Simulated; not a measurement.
The numbers below are computed, except where a source is named.
Hs I, 108 electrons, occupied as [Rn] 5f14 6d6 7s2. Level of theory: scalar-relativistic Kohn-Sham, PBE, spin-polarised, spherical densities, point nucleus; open shells are filled with parallel spins first (spin-orbit coupling, left out, can overturn this in heavy ions); hard spherical wall at 2 bohr (a radial shooting solver on a logarithmic mesh with Libxc functionals). Some entries of the table are withheld. Estimate them.

orbital,occ.,eigenvalue (Ry),<r> (bohr),r(max) (bohr)
1s up,1,-12867.62,0.01044,0.005744
1s down,1,-12867.62,0.01044,0.005744
2s up,1,-2568.286,0.04387,0.03662
2s down,1,-2568.262,0.04387,0.03662
2p up,3,-1965.050,0.04359,0.03347
2p down,3,-1965.028,0.04359,0.03347
3s up,1,-676.0690,0.1142,0.1055
3s down,1,-676.0588,0.1142,0.1055
3p up,3,-514.5395,0.1232,0.1133
3p down,3,-514.5290,0.1232,0.1133
3d up,5,-411.1701,0.1133,0.09362
3d down,5,-411.1520,0.1133,0.09362
4s up,1,-184.4299,0.2442,0.2341
4s down,1,-184.4088,0.2442,0.2341
4p up,3,-132.2381,0.2722,0.2599
4p down,3,-132.2196,0.2722,0.2599
4d up,5,-92.87970,0.2811,0.2625
4d down,5,-92.85745,0.2811,0.2625
4f up,7,-55.19988,0.2683,0.2221
4f down,7,-55.17807,0.2683,0.2221
5s up,1,-41.60379,0.4873,0.4699
5s down,1,-41.55136,0.4873,0.4699
5p up,3,-24.58947,0.5631,0.5360
5p down,3,-24.54401,0.5633,0.5361
5d up,5,-10.67451,0.6454,0.5933
5d down,5,-10.63154,0.6449,0.5936
6s up,1,-3.12764,1.020,0.9707
6s down,1,-2.98671,1.015,0.9657
6p up,3,1.29076,1.160,1.167
6p down,3,1.50043,1.156,1.160
5f up,7,1.92464,0.8151,0.6826
5f down,7,2.00226,0.8097,0.6820
6d up,5,5.76284,1.243,1.330
6d down,1,6.00460,1.241,1.327
7s up,1,9.87056,1.255,1.535
7s down,1,10.05413,1.258,1.534
6f up,0,(1),1.224,1.461
6f down,0,(2),1.228,1.460
7p up,0,14.79388,1.224,1.600
7p down,0,14.95055,1.227,1.599
7d up,0,20.38182,1.192,1.645
7d down,0,20.53241,1.193,1.645

Answer. 
(1) 6f up eigenvalue (Ry): 11.32413
(2) 6f down eigenvalue (Ry): 11.54675

Timing: the calculation behind this took 0.41 s of wall time on one thread (processor not recorded).
